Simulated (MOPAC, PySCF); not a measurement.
C$_{6}$H$_{18}$AlN$_{3}$, SMILES `[N](C)(C)[Al]([N](C)C)[N](C)C`, neutral singlet in the gas phase. 

Cartesian coordinates (Å):
```xyz
28

C     -1.6523     2.2107    -0.7423
N     -0.4546     1.7299    -0.0872
C      0.3367     2.7959     0.4892
Al     0.0002    -0.0002    -0.0001
N     -1.2711    -1.2616    -0.0129
C     -2.6104    -1.0531     0.4949
C     -1.0689    -2.5976    -0.5315
N      1.7259    -0.4686     0.1001
C      2.1912    -1.6776     0.7455
C      2.8036     0.3217    -0.4557
H     -2.2224     1.3773    -1.1818
H     -1.4194     2.9214    -1.5631
H     -2.3297     2.7450    -0.0431
H     -0.2353     3.3757     1.2438
H      0.6830     3.5242    -0.2744
H      1.2307     2.3951     0.9921
H     -2.8578    -1.7596     1.3149
H     -2.7258    -0.0333     0.8943
H     -3.3848    -1.1932    -0.2887
H     -1.7700    -2.8314    -1.3601
H     -1.2223    -3.3783     0.2433
H     -0.0466    -2.7176    -0.9229
H      1.3493    -2.2465     1.1700
H      2.7273    -2.3507     0.0435
H      2.8955    -1.4598     1.5758
H      3.5267     0.6527     0.3194
H      2.4146     1.2249    -0.9513
H      3.3866    -0.2453    -1.2116
```
Charge 0, spin multiplicity 1.

All levels are single points at this geometry (B3LYP-D3(BJ)/def2-SVP); Pople sets use spherical d functions. Orbital energies aren't observables, and empty levels follow the basis.

```json
[
 {"level": "B3LYP-D3(BJ)/def2-TZVP in PySCF", "HOMO (eV)": "-5.71", "LUMO (eV)": "0.05", "gap (eV)": "5.75", "dipole (D)": "0.00", "vertical IE, Delta-SCF (eV)": "7.40"},
 {"level": "M06-2X/def2-TZVP in PySCF", "HOMO (eV)": "-7.23", "LUMO (eV)": "0.81", "gap (eV)": "8.04", "dipole (D)": "0.00", "vertical IE, Delta-SCF (eV)": "7.92"},
 {"level": "B3LYP/6-311+G** in PySCF", "HOMO (eV)": "-5.72", "LUMO (eV)": "-0.28", "gap (eV)": "5.44", "dipole (D)": "0.00", "vertical IE, Delta-SCF (eV)": "–"},
 {"level": "B3LYP/6-31G* in PySCF", "HOMO (eV)": "-5.43", "LUMO (eV)": "0.55", "gap (eV)": "5.98", "dipole (D)": "0.00", "vertical IE, Delta-SCF (eV)": "7.19"},
 {"level": "B3LYP/LANL2DZ in PySCF", "HOMO (eV)": "-5.31", "LUMO (eV)": "0.70", "gap (eV)": "6.01", "dipole (D)": "0.00", "vertical IE, Delta-SCF (eV)": "–"},
 {"level": "BP86/6-31G* in PySCF", "HOMO (eV)": "-4.46", "LUMO (eV)": "-0.16", "gap (eV)": "4.30", "dipole (D)": "0.00", "vertical IE, Delta-SCF (eV)": "–"},
 {"level": "M06-2X/6-31G* in PySCF", "HOMO (eV)": "-7.01", "LUMO (eV)": "1.32", "gap (eV)": "8.33", "dipole (D)": "0.00", "vertical IE, Delta-SCF (eV)": "–"},
 {"level": "SVWN5/6-31G* in PySCF", "HOMO (eV)": "-4.43", "LUMO (eV)": "-0.35", "gap (eV)": "4.08", "dipole (D)": "0.00", "vertical IE, Delta-SCF (eV)": "–"},
 {"level": "HF/3-21G in PySCF", "HOMO (eV)": "-8.67", "LUMO (eV)": "3.96", "gap (eV)": "12.64", "dipole (D)": "0.00", "vertical IE, Delta-SCF (eV)": "–"},
 {"level": "HF/STO-3G in PySCF", "HOMO (eV)": "-6.53", "LUMO (eV)": "10.20", "gap (eV)": "16.73", "dipole (D)": "0.00", "vertical IE, Delta-SCF (eV)": "–"},
 {"level": "AM1 in MOPAC", "HOMO (eV)": "-8.39", "LUMO (eV)": "0.83", "gap (eV)": "9.22", "dipole (D)": "0.00", "vertical IE, Delta-SCF (eV)": "–"},
 {"level": "PM3 in MOPAC", "HOMO (eV)": "-8.03", "LUMO (eV)": "-1.05", "gap (eV)": "6.98", "dipole (D)": "0.00", "vertical IE, Delta-SCF (eV)": "–"},
 {"level": "PM7 in MOPAC", "HOMO (eV)": "-8.27", "LUMO (eV)": "3.01", "gap (eV)": "11.28", "dipole (D)": "0.00", "vertical IE, Delta-SCF (eV)": "–"}
]
```
